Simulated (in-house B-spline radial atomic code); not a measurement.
Orbital energies and mean radii along the 31-electron series, configuration [Ar] 3d10 4s2 4p1. The effective charge is n√(-2ε), a non-relativistic measure. Computed with an all-electron radial atomic-structure program (B-spline basis): non-relativistic Hartree-Fock, average of the configuration, point nuclei.

For ions that NIST doesn't list, the configuration is carried over from the isoelectronic series.

This level leaves out relativity, spin-orbit splitting included, which matters for heavy ions.

```
  ion    Z  energy of 3p (Eh)  mean radius of 3p (bohr)  energy of 2s (Eh)  mean radius of 2s (bohr)  energy of 3d (Eh)  mean radius of 3d (bohr)  energy of 4s (Eh)  mean radius of 4s (bohr)  effective charge of 3p
Rf73+  104            -383.83                   0.13722           -1037.57                  0.060337            -362.98                   0.11821            -203.64                   0.27531                   83.12
Db74+  105            -393.16                   0.13573           -1060.41                  0.059737            -372.07                   0.11689            -208.75                   0.27217                  84.124
Sg75+  106             -402.6                   0.13427            -1083.5                   0.05915            -381.27                    0.1156            -213.92                   0.26909                  85.128
Bh76+  107            -412.15                   0.13284           -1106.84                  0.058574            -390.58                   0.11433            -219.16                   0.26609                  86.132
Hs77+  108                  ?                         ?                  ?                         ?                  ?                         ?                  ?                         ?                       ?
Mt78+  109            -431.58                   0.13008           -1154.27                  0.057455            -409.54                   0.11189            -229.82                   0.26028                  88.139
Ds79+  110            -441.46                   0.12874           -1178.36                  0.056912            -419.18                    0.1107            -235.24                   0.25748                  89.142
Rg80+  111            -451.46                   0.12742            -1202.7                  0.056378            -428.94                   0.10954            -240.73                   0.25473                  90.146
Cn81+  112                  ?                         ?                  ?                         ?                  ?                         ?                  ?                         ?                       ?
Fl83+  114            -482.11                   0.12364           -1277.22                  0.054836            -458.88                    0.1062            -257.56                   0.24682                  93.156
Mc84+  115                  ?                         ?                  ?                         ?                  ?                         ?                  ?                         ?                       ?
Lv85+  116             -503.1                   0.12124           -1328.15                  0.053854            -479.39                   0.10409            -269.09                   0.24182                  95.162
Ts86+  117            -513.76                   0.12007           -1353.99                  0.053376            -489.81                   0.10306            -274.95                    0.2394                  96.165
Og87+  118            -524.54                   0.11893           -1380.08                  0.052906            -500.35                   0.10206            -280.88                   0.23702                  97.168
```

**Question.** Fill in the row of Hs77+.

**Answer.** energy of 3p (Eh): -421.81; mean radius of 3p (bohr): 0.13145; energy of 2s (Eh): -1130.43; mean radius of 2s (bohr): 0.058009; energy of 3d (Eh): -400; mean radius of 3d (bohr): 0.1131; energy of 4s (Eh): -224.46; mean radius of 4s (bohr): 0.26316; effective charge of 3p: 87.135.

**Question.** Fill in the row of Cn81+.

**Answer.** energy of 3p (Eh): -461.57; mean radius of 3p (bohr): 0.12614; energy of 2s (Eh): -1227.29; mean radius of 2s (bohr): 0.055855; energy of 3d (Eh): -438.81; mean radius of 3d (bohr): 0.10841; energy of 4s (Eh): -246.27; mean radius of 4s (bohr): 0.25204; effective charge of 3p: 91.149.

**Question.** Fill in the row of Mc84+.

**Answer.** energy of 3p (Eh): -492.55; mean radius of 3p (bohr): 0.12243; energy of 2s (Eh): -1302.56; mean radius of 2s (bohr): 0.054341; energy of 3d (Eh): -469.08; mean radius of 3d (bohr): 0.10514; energy of 4s (Eh): -263.29; mean radius of 4s (bohr): 0.2443; effective charge of 3p: 94.159.

**Question.** How does the screening of 3p change?

**Answer.** Z less the effective charge goes from 20.88 at Z = 104 to 20.83 at Z = 118.

Timing: 14 timed runs behind this needed 0.04 to 0.13 s of wall time each (median 0.07 s), on one thread (processor not recorded).
